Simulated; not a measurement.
# A geometry optimisation of CH6FSi2+ with B3LYP-D3(BJ)/def2-SVP

The starting geometry of this gas-phase singlet was optimised with GFN2-xTB; its bonds are those of `F[SiH2]C[SiH2+]`.

```csv
atom,x (Å),y (Å),z (Å)
C,-0.5013,-0.9400,-0.1207
F,2.1003,-0.1050,0.1419
Si,-0.2020,-0.9941,1.7085
Si,1.1015,-0.3266,-1.1048
H,-1.3294,-0.2697,-0.3675
H,-0.7811,-1.9244,-0.5061
H,-0.4219,0.1687,2.5590
H,0.3592,-2.1695,2.3623
H,0.8523,0.9743,-1.6862
H,1.6394,-1.4138,-1.8931
```

Q: Predict what it relaxes into with B3LYP-D3(BJ)/def2-SVP.

A: A new bond forms, giving a structure with F2 bridging Si3 and Si4, given below by its coordinates. Distances that change by over a tenth: F2–Si4 (1.61 → 1.84 Å). Contacts that close: F2–Si3 (2.92 → 1.84 Å).

The energy falls by 0.82 eV over 9 steps:

```tsv
step	E − E(last) (eV)
1	0.820
2	0.637
3	0.507
4	0.287
5	0.089
6	0.008
7	0.003
8	0.000
9	0.000
```

Final geometry (Å):

```xyz
10

C    -0.6339   -0.9756   -0.2183
F     1.6550   -0.2869    0.6006
Si    0.1494   -0.8599    1.4838
Si    0.9250   -0.3863   -1.0823
H    -1.4943   -0.3009   -0.3538
H    -0.9316   -1.9992   -0.4972
H    -0.1981    0.2851    2.3425
H     0.5919   -2.1012    2.1413
H     0.9816    1.0054   -1.5608
H     1.7719   -1.3807   -1.7627
```

Frequencies at the end are all real (lowest 123 cm⁻¹). Run with an electronic-structure code, 14 s on 2 threads of Arm Neoverse V2, on a shared host.
